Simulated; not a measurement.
Spin states of iminoborane, started from a rough parent molecule geometry. Each multiplicity (1, 3) was relaxed separately, from its own r2SCANh/def2-TZVP geometry; that of the singlet:

```xyz
4

B      0.5711     0.0144     0.0179
N     -0.6603    -0.0168    -0.0207
H      1.7385     0.0441     0.0545
H     -1.6493    -0.0418    -0.0517
```

Charge 0. Energies are electronic, without zero-point terms. Runs at multiplicity 5 are not shown (unconverged, doubtful or too high), so this orders the listed states alone. The multiplicity alone is fixed; the spatial state is the one that the search reached.

Task: Which multiplicity is lowest with frozen-core CCSD(T)/def2-TZVP (restricted for the singlet, unrestricted otherwise), and by how much?

Result: Singlet < triplet. The singlet lies lowest; the triplet follows 96.9 kcal/mol above it.

| state | ΔE (kcal/mol) | <S²> of the reference | point group | bonding | Hessian |
|---|---|---|---|---|---|
| singlet | 0.0 | 0.00 | C∞v | same bonds | minimum |
| triplet | 96.9 | 2.01 | Cs | same bonds | minimum |

- singlet: Bond lengths (Å): B1–N2 1.242, B1–H3 1.173, N2–H4 0.994; angles (°): N2–B1–H3 180.0, B1–N2–H4 180.0.
- triplet: Bond lengths (Å): B1–N2 1.387, B1–H3 1.214, N2–H4 1.014; angles (°): N2–B1–H3 113.6, B1–N2–H4 139.8.
